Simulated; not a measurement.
Reactions of C2H4F2Ge (`FC=[CH][GeH2][F]`).

Gas-phase electronic energies from the program, PBE0-D4/def2-TZVP geometries. CBS: MP2 limit from def2 TZ/QZ plus the TZ coupled-cluster correction, frozen cores. This one scheme is used for every species. Double bonds are as drawn, so ΔE can hold a change between cis and trans. Elements past krypton have def2 core potentials. For Ge, I, In outer-core shells are correlated without core-valence functions, which leaves a few kJ/mol of doubt a bond. Scalar relativity is left out up to krypton. Each species was taken in one conformer, which may not be the lowest.

| reaction | CCSD/CBS(def2) (kcal/mol) | CCSD(T)/CBS(def2) (kcal/mol) |
| --- | --- | --- |
| `F/C=[CH]\[GeH2][F]` + `BCS` → `BC[S][GeH2][F]` + `C=CF` | -13.9 | -14.1 |
| `F/C=[CH]\[GeH2][F]` + `CC#N` → `[CH3][GeH2][F]` + `N#C/C=C/F` | 1.4 | 1.0 |
| `F/C=[CH]\[GeH2][F]` + `[SiH3][InH2]` → `[F][GeH2][InH2]` + `F/C=C/[SiH3]` | -6.1 | -6.0 |
| `F/C=[CH]\[GeH2][F]` + `C/N=C\[SiH3]` → `[F][GeH2]/[N]=C/[SiH3]` + `C/C=C\F` | -11.3 | -10.9 |
| `F/C=[CH]\[GeH2][F]` + `FC(F)F` → `[F][GeH3]` + `F/C=C/C(F)(F)F` | 7.0 | 7.0 |
| `F/C=[CH]\[GeH2][F]` + HI → `[F][GeH2][I]` + `C=CF` | -20.3 | -20.0 |

Largest T1 diagnostic: 0.014, for `N#C/C=C/F`.

Wall-clock times of runs on species here: PBE0-D4/def2-TZVP vibrational analysis (14 runs), 3.6 s to 3.1 min each. They ran on 2 to 4 threads of various AMD EPYC, Arm Neoverse and Intel Xeon processors (where recorded), plus one NVIDIA H100 GPU for one of the runs. Some shared hosts and GPUs; development build.
